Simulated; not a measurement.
A set of 12 reactions (ligand exchange), with CCSD(T)/CBS values in kJ/mol:

```csv
reaction,ΔE
`Cl[SiH2]S[SiH2]Cl` + `[SiH3]S` → `[SiH3]S[SiH2]Cl` + `S[SiH2]Cl`,-2.1
`C[Si@H](N)[Si@@H](N)F` + NH₃ → `C[SiH](N)N` + `N[SiH2]F`,-79.1
`C[CH2][AlH][O][SiH3]` + CH₃NH₂ → `C[NH][AlH][O][SiH3]` + `CC`,-109.0
`[SiH3]/C=C/C[SiH3]` + `[OH][MgH]` → `[MgH][O][SiH3]` + `C=CC[SiH3]`,-118.3
`C=C([SeH])CO` + PH₃ → `P[SeH]` + `C=CCO`,-53.4
`[NH2][Sc]([OH])[Cl]` + CH₃OH → `C[O][Sc]([NH2])[OH]` + HCl,45.2
`[OH][InH][F]` + HBr → `[OH][InH][Br]` + H–F,-77.5
`CC(F)([SiH3])[SiH3]` + `[NH2][GaH][SiH3]` → `[SiH3][NH][GaH][SiH3]` + `CC(F)[SiH3]`,-71.2
`[GeH3][SiH]1CS1` + H–F → `F[SiH]1CS1` + GeH₄,-105.6
`NC[SiH2]BF` + H₂S → `FB[SiH2]S` + CH₃NH₂,-70.5
`BCBF` + `[CH3][GeH]([NH2])[F]` → `B[NH][GeH]([CH3])[F]` + `CBF`,-125.8
`C=C[SiH](O)O` + HI → `C=C[SiH](O)I` + H₂O,12.9
```

Isolated molecules relaxed with PBE0-D4/def2-TZVP; ΔE leaves out vibrations. CCSD(T)/CBS adds triple-zeta CCSD(T) − MP2 to the extrapolated MP2 energy (def2 sets, frozen cores). This one scheme is used for every species. DFT in def2-TZVPP. B3LYP here is the variant with VWN-RPA as its local correlation; programs differ in this. def2 core potentials past Kr. For Br, Ga, Ge, I, In, Mg, Sc, Se outer-core shells are correlated without core-valence functions, which leaves a few kJ/mol of doubt a bond. Scalar relativity is left out up to krypton. Each species was taken in one conformer, which may not be the lowest.

(1) Give the mean, mean absolute and largest difference (level minus CCSD(T)/CBS, kJ/mol) for: PBE0-D4, ωB97X-V, B2PLYP, PBE, r2SCAN, PBE0, B3LYP, MP2/def2-TZVPP, CCSD/def2-TZVPP, CCSD(T)/def2-TZVPP, MP2/def2-QZVPP, SCS-MP2/def2-QZVPP, MP2/CBS(def2), CCSD/CBS(def2). (Estimate.)

The largest T1 diagnostic in the set is 0.017, for `[OH][InH][F]` (customary mark 0.02).

CCSD(T)/CBS is a level of theory with its own doubt, and the functionals carry their triple-zeta basis error, so these figures describe this set and don't rank the functionals.

Answers

(1) The program gave:
```tsv
level	mean	mean absolute	largest
PBE0-D4	3.4	5.2	15.2
ωB97X-V	2.1	3.8	-10.3
B2PLYP	-1.6	5.0	-13.6
PBE	4.5	6.4	18.0
r2SCAN	0.9	4.0	-9.5
PBE0	2.1	4.2	10.0
B3LYP	-1.4	6.2	-16.6
MP2/def2-TZVPP	-1.2	2.9	9.2
CCSD/def2-TZVPP	-0.2	4.1	13.7
CCSD(T)/def2-TZVPP	0.9	2.9	10.9
MP2/def2-QZVPP	-1.9	2.8	-7.4
SCS-MP2/def2-QZVPP	-2.6	3.9	-9.8
MP2/CBS(def2)	-2.1	3.1	-10.3
CCSD/CBS(def2)	-1.1	2.0	-4.5
```

Wall-clock times of runs on species here (2 to 15 atoms): PBE0-D4/def2-TZVPP single point (46 runs), 0.15 to 8 s each on 2 to 4 threads, plus one NVIDIA H100 GPU for 2 of the runs; CCSD(T)/def2-QZVPP single point (14 runs), 0.75 s to 4.8 min each on 2 to 4 threads, plus one NVIDIA H100 GPU for 2 of the runs; MP2/def2-QZVPP single point (32 runs), 3.1 to 46 s each on 2 to 4 threads, plus one NVIDIA H100 GPU for 3 of the runs; PBE0-D4/def2-TZVP vibrational analysis (36 runs), 0.8 s to 4.8 min each on 2 to 4 threads, plus one NVIDIA H100 GPU for one of the runs. They ran on various AMD EPYC, Arm Neoverse and Intel Xeon processors (where recorded). Some hosts and some GPUs were shared, and the program was a development build.
